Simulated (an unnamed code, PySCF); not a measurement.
C4H9ClSi, SMILES [SiH3]C[C@@H]1C[C@@H]1Cl.

The structure is a stationary point at B3LYP-D3(BJ)/def2-SVP. The structure was generated by enumeration; whether it is a known compound was not checked. The values are those of a single conformer.

Vertical ionisation energy (IE) and electron affinity (EA) in eV. Rows of orbital energies are one-electron estimates. Where ΔSCF, EOM or ADC give a negative EA the extra electron is unbound and the value depends on the basis.

| level | IE | EA |
|---|---|---|
| −ε(HOMO), −ε(LUMO), HF/def2-TZVP (PySCF) | 10.61 | -3.35 |
| −ε(HOMO), −ε(LUMO), PBE/def2-TZVP (PySCF) | 6.40 | 0.45 |
| ΔSCF, PBE0/def2-SVPD (unnamed code), final states of multiplicity 2 and 2 | 9.62 | -1.44 |
| ΔSCF, PBE/def2-SVPD (unnamed code), final states of multiplicity 2 and 2 | 9.24 | -1.17 |

Q: What vertical singlet–triplet gap does ΔSCF give with PBE0/def2-SVPD (unnamed code) and with PBE/def2-SVPD (unnamed code)? (An estimate is asked for; the answer gives what the named calculation found.)

A: 6.10 and 5.68 eV (triplet above singlet where positive).
